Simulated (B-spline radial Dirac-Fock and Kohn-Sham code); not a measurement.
Z = 115 (moscovium), transition energy 2000 keV. These are calculated numbers from an atomic code on a B-spline grid; the model is a Dirac-Hartree-Slater potential of the neutral atom with a Latter tail (no hole, which puts coefficients of high multipoles low close above an edge), finite nucleus with surface currents. Subshells that would emit electrons below 1 keV are left out, and so is internal pair formation.

Question: A pure transition shows α(K) = 0.00246, L1/L2 = 5.12 and L1/L3 = 37.0. What is its multipolarity?
A. M2
B. E3
C. M3
D. E2
E. E4
F. M1
G. E1
H. M4

Answer: G. For comparison, α(K), L1/L2, L1/L3 are E2 0.00884, 2.21, 64.3; E3 0.0182, 1.50, 66.6; E4 0.0294, 1.19, 55.5; M1 0.0296, 3.94, 566; M2 0.0667, 3.80, 273; M3 0.0897, 3.18, 76.9; M4 0.115, 2.70, 32.1.
